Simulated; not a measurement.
Z-matrix (Å, degrees):
```
Si
C 1 1.874
As 1 2.728 2 47.5
C 1 1.874 2 91.1 3 -20.7
H 1 1.494 2 118.1 3 -143.8
H 1 1.489 2 110.0 3 91.1
H 2 1.092 1 114.4 3 108.9
H 2 1.088 1 119.9 3 -118.5
H 3 1.529 1 81.7 2 104.4
H 4 1.088 1 119.9 2 139.3
H 4 1.092 1 114.4 2 -88.2
```

The species carries charge 0 and has multiplicity 1.

**Question.** List the ωB97M-V/def2-TZVPP orbital energies in eV. (Estimate.)

**Answer.** The program gave: Occupied: -11604.76, -1806.75, -1472.82, -1314.09, -1314.09, -1314.05, -281.24, -281.24, -195.22, -147.81, -141.32, -141.31, -141.19, -101.92, -101.91, -101.91, -47.70, -47.70, -47.61, -47.59, -47.55, -23.71, -21.26, -18.43, -16.77, -14.94, -13.74, -13.18, -11.54, -11.21, -11.19, -10.99, -8.71. Lowest empty: 1.38, 2.09, 2.83, 3.15, 3.54, 3.62, 3.80, 4.26.

Wall-clock time of a run on this molecule (11 atoms): wB97M-V/def2-TZVPP single point, 15 s. It ran on 4 threads of Arm Neoverse V1. The host was shared, so the time is rough. The program was a development build.
